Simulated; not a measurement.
Isomers of C$_{10}$H$_{14}$Br$_{2}$FeO$_{4}$⁻ (sextet), relaxed with PBE-D4/def2-SVP; total energies from the program at PBE0-D4/def2-TZVP.

```csv
isomer,description,energy (Eh)
A,trans-[FeBr2(acac)2]- (C₁₀H₁₄Br₂FeO₄⁻),-7101.39266
B,cis-[FeBr2(acac)2]- (C10H14Br2FeO4⁻),-7101.38969
```

Single mean-field runs in def2-TZVP are fitted with def2-universal-jkfit.

Problem. Work out the relative energies (1 Eh = 2625.5 kJ/mol) and the Boltzmann populations at 298 K from electronic energies alone (R = 8.314 J/mol/K).

Solution. ΔE: A 0.0, B 7.8 kJ/mol. RT = 2.48 kJ/mol. Factors exp(−ΔE/RT): A 1, B 0.0431; sum 1.043. Populations: A 95.9 %, B 4.1 %. Zero-point energy, vibrational entropy and symmetry numbers are left out and can shift these; an error of 4 kJ/mol changes a ratio by a factor of 5.0. Over the other density-functional and correlated levels in def2 sets, the gap between A and B ranges from -3 to 7 kJ/mol.

Run times: of two timed runs behind this (PBE0-D4/def2-TZVP single point; inputs of 31 atoms), the shorter took 6 s of wall time and the longer 9.5 s, on one NVIDIA H100 GPU, with 2 threads of AMD EPYC 7R13. The hosts and some GPUs were shared, so the times are rough. The program was a development build.
